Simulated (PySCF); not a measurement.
Distorted geometries of [WO3(CN)]−

[WO3(CN)]− (singlet). PySCF 2.14.0, RKS PBE, W def2-SVP with ECP60, O def2-SVP, C def2-SVP, N def2-SVP; non-relativistic Hamiltonian with scalar-relativistic core potentials where named; density fitting; no spin-orbit coupling. Relaxed geometry:

```xyz
6

W     0.1094   -0.1094    0.1094
O     1.1105    0.9385    1.1105
O    -0.9385   -1.1105    1.1105
O     1.1105   -1.1105   -0.9385
C    -1.1364    1.1364   -1.1364
N    -1.8165    1.8165   -1.8165
```

Question: Order these distorted geometries by energy above the relaxed one, lowest first.
A.
```xyz
6

W     0.0257   -0.2446    0.1917
O     1.1198    1.0703    1.0888
O    -0.6323   -1.0286    1.2902
O     1.2072   -1.1256   -1.1186
C    -1.3577    1.1933   -0.9978
N    -1.9237    1.6961   -2.0153
```
B.
```xyz
6

W     0.1600   -0.1558    0.1508
O     1.2167    0.9484    1.2148
O    -0.9455   -1.0541    1.0231
O     0.9467   -1.0450   -0.8876
C    -1.1580    1.1025   -1.1965
N    -1.7808    1.7651   -1.8655
```
C.
```xyz
6

W     0.1126   -0.1701    0.0579
O     1.0897    1.0043    1.0576
O    -0.9416   -1.0832    1.2197
O     1.2009   -1.0865   -0.9195
C    -1.0553    1.1509   -1.1287
N    -1.9673    1.7456   -1.8481
```

Answer: C (0.98 eV), B (1.73 eV), A (4.28 eV).

Question: Which forces (eV/Å) act in the one that lies 0.98 eV up?

Answer: 
```
W   -0.25  2.47  4.38
O   -1.28 -1.65 -1.53
O    1.10  0.54 -1.65
O    0.74 -1.24 -0.93
C   -6.93  3.96 -5.38
N    6.61 -4.08  5.10
```
Forces carry noise of the integration grid, about 0.01 to 0.03 eV/Å.

Cost: 4 timed runs behind this (inputs of 6 atoms) took 6.2 to 63 s of wall time each, on 2 threads of Intel Xeon at 2.7 GHz. The hosts were shared, so the times are rough.
